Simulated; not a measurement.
Reactions of CH$_{6}$F$_{2}$Si$_{2}$, SMILES `F[SiH2]C[SiH2]F`.

Gas-phase electronic energies from the program, PBE0-D4/def2-TZVP geometries. CCSD(T)/CBS is the MP2 limit (def2-TZVPP, def2-QZVPP) plus CCSD(T) − MP2 in def2-TZVPP, frozen cores. This one scheme is used for every species. DFT in def2-TZVPP. def2 core potentials past Kr. For Sn outer-core shells are correlated without core-valence functions, which leaves a few kJ/mol of doubt a bond. Each species was taken in one conformer, which may not be the lowest. Close contacts that the SMILES don't draw, and that count in the energies: F···Al 2.07 Å in `C[CH]([AlH2])[SiH2]F`.

```json
{"reaction": "`F[SiH2]C[SiH2]F` + `[CH3][AlH2]` → `[CH3][AlH][CH2][SiH2]F` + `F[SiH3]`", "ωB97X-V (eV)": "-0.06", "CCSD(T)/CBS(def2) (eV)": "-0.08"}
{"reaction": "`F[SiH2]C[SiH2]F` + H–F → `FC[SiH2]F` + `F[SiH3]`", "ωB97X-V (eV)": "1.26", "CCSD(T)/CBS(def2) (eV)": "1.44"}
{"reaction": "`F[SiH2]C[SiH2]F` + `N[BH][SnH3]` → `F[SiH2][BH][SnH3]` + `NC[SiH2]F`", "ωB97X-V (eV)": "2.77", "CCSD(T)/CBS(def2) (eV)": "2.82"}
{"reaction": "`F[SiH2]C[SiH2]F` + HCl → `F[SiH2]Cl` + `C[SiH2]F`", "ωB97X-V (eV)": "-0.99", "CCSD(T)/CBS(def2) (eV)": "-0.97"}
{"reaction": "`F[SiH2]C[SiH2]F` + `FBBCl` → `F[SiH2]C[SiH2]Cl` + `FBBF`", "ωB97X-V (eV)": "-0.02", "CCSD(T)/CBS(def2) (eV)": "0.02"}
{"reaction": "`F[SiH2]C[SiH2]F` + `C[CH]([AlH2])CN` → `C[CH]([AlH2])[SiH2]F` + `NCC[SiH2]F`", "ωB97X-V (eV)": "-0.23", "CCSD(T)/CBS(def2) (eV)": "-0.21"}
{"reaction": "`F[SiH2]C[SiH2]F` + `O=C=N[SiH2]Cl` → `F[SiH2]C[SiH2]Cl` + `O=C=N[SiH2]F`", "ωB97X-V (eV)": "-0.07", "CCSD(T)/CBS(def2) (eV)": "-0.07"}
{"reaction": "`F[SiH2]C[SiH2]F` + `O=CO[SiH3]` → `O=C(O[SiH3])[SiH2]F` + `C[SiH2]F`", "ωB97X-V (eV)": "0.24", "CCSD(T)/CBS(def2) (eV)": "0.25"}
{"reaction": "`F[SiH2]C[SiH2]F` + `CN[SiH2]Cl` → `CN([SiH2]F)[SiH2]Cl` + `C[SiH2]F`", "ωB97X-V (eV)": "-0.65", "CCSD(T)/CBS(def2) (eV)": "-0.67"}
{"reaction": "`F[SiH2]C[SiH2]F` + `C=C[SiH2][SiH2]Cl` → `C=C[SiH2][SiH2]F` + `F[SiH2]C[SiH2]Cl`", "ωB97X-V (eV)": "0.09", "CCSD(T)/CBS(def2) (eV)": "0.10"}
```

Largest T1 diagnostic: 0.016, for `O=CO[SiH3]`.

Wall-clock times of runs on species here (2 to 15 atoms): PBE0-D4/def2-TZVPP single point (26 runs), 0.15 to 7 s each on 2 to 4 threads, plus one NVIDIA H100 GPU for one of the runs; CCSD(T)/def2-QZVPP single point (6 runs), 0.75 s to 6.2 min each on 2 threads, plus one NVIDIA H100 GPU for 2 of the runs; PBE0-D4/def2-TZVP relaxation (26 runs), 0.65 s to 2.9 min each on 2 to 4 threads, plus one NVIDIA H100 GPU for one of the runs; PBE0-D4/def2-TZVP vibrational analysis (22 runs), 1.2 s to 3.5 min each on 2 to 4 threads. They ran on various AMD EPYC, Arm Neoverse and Intel Xeon processors (where recorded). Some hosts and some GPUs were shared, and the program was a development build.
